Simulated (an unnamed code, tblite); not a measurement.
Cost and result up the ladder for Cu(AsH3)(CN) (CH₃AsCuN) (7 atoms). Total charge 0; singlet. Geometry: B3LYP-D4/def2-SVP.

```xyz
7

Cu    0.069   -0.607   -0.726
As   -0.057    0.875    1.063
H     1.104    1.792    1.379
H    -0.283    0.346    2.463
H    -1.148    1.924    1.068
C     0.137   -1.795   -2.173
N     0.176   -2.535   -3.074
```

The unnamed code on 4 threads of Arm Neoverse V2 on a shared host; xTB runs through tblite. Times are rough, summed over both states, and most runs start from the orbitals of an earlier one. PBE0-D4/def2-TZVP serves as the yardstick here, not as an exact answer. The other state is a doublet.

The xTB rows come from tblite.

Raw xTB energies of ions are shifted by several eV.

```csv
level,functions,wall time,vertical IE (eV),difference from PBE0-D4/def2-TZVP (eV)
GFN1-xTB,32,-,13.87,4.19
GFN2-xTB,29,-,13.01,3.33
PBE-D4/def2-TZVP (with forces),173,5.6 s,9.50,-0.18
r2SCAN-D4/def2-TZVP,173,13 s,9.49,-0.19
PBE0-D4/def2-TZVP,173,16 s,9.68,0.00
```
